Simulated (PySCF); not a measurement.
An unknown is described by computed data only.

Formula: C4H6Cl4N2Sn.

* Polarisability: 158.6 au [PBE0/def2-SVPD]
* 13C NMR: chemical shifts (computed TMS as zero) by class: 103.7 (2 C), 1.5 (2 C) ppm [GIAO KT2/pcSseg-1 (def2-TZVP on Sn)]
* Triplet: lowest triplet excitation (Tamm–Dancoff): 4.04 eV [TDA PBE0/def2-SVPD]
* NMR, other nuclei: isotropic shieldings of nuclei other than C and H, by class: 9 (2 N), 534 (2 Cl), 608 (2 Cl) ppm [GIAO KT2/pcSseg-1 (def2-TZVP on Sn)]
* Rotational structure: rotational constants A, B, C: 0.466, 0.401, 0.317 GHz [PBE0-D3(BJ)/def2-SVP]
* Dipole: 11.48 D [PBE0/def2-SVPD]
* UV, first state: lowest singlet excitation: 4.32 eV (287 nm, f = 0.000) [TDDFT PBE0/def2-SVPD]
* UV, strongest line: among the 10 lowest singlet transitions: S5 at 4.76 eV (260 nm, f = 0.040) [TDDFT PBE0/def2-SVPD]
* 1H NMR: chemical shifts (computed TMS as zero) by class: 2.08 (6 H) ppm [GIAO KT2/pcSseg-1 (def2-TZVP on Sn)]

Gas-phase values; electronic properties from PySCF, density fitting. Levels stand in brackets. Isolated species at its PBE0-D3(BJ)/def2-SVP geometry, gas phase. Atoms past krypton carry effective core potentials; spin–orbit coupling is left out. NMR classes are plain means over equivalent atoms (diastereotopic ones count apart unless rotation or inversion swaps them), as if these changed places fast.

Task: Give a SMILES that accounts for the data.

Result: 4 carbons fall into 2 classes; from least to most shielded: carbon bonded to C and N (103.7 ppm, 2 C), carbon bonded to C and 3 H (1.5 ppm, 2 C). All hydrogens form one class (2.08 ppm): hydrogen on carbon. The other shieldings belong to: 9 ppm, nitrogen bonded to C and Sn; 534 ppm, chlorine bonded to Sn; 608 ppm, chlorine bonded to Sn. By its constants the optimised geometry is an asymmetric top. Structure: cis-Sn(NCMe)2Cl4, `CC#[N]->[Sn]([Cl])([Cl])([Cl])([Cl])<-[N]#CC`. The assignments are read from this structure; whether some other isomer fits the data as well wasn't checked.

Wall time of the runs with 17 atoms in the input: KT2/pcSseg-1 Sn:def2-TZVP NMR shielding, 2.8 min; TDDFT PBE0/def2-SVPD, 5.2 min; PBE0-D3(BJ)/def2-SVP geometry optimisation, 13 min. They ran on one thread of Arm Neoverse N1. This isn't a like-for-like benchmark. The hosts were shared, so the times are rough.
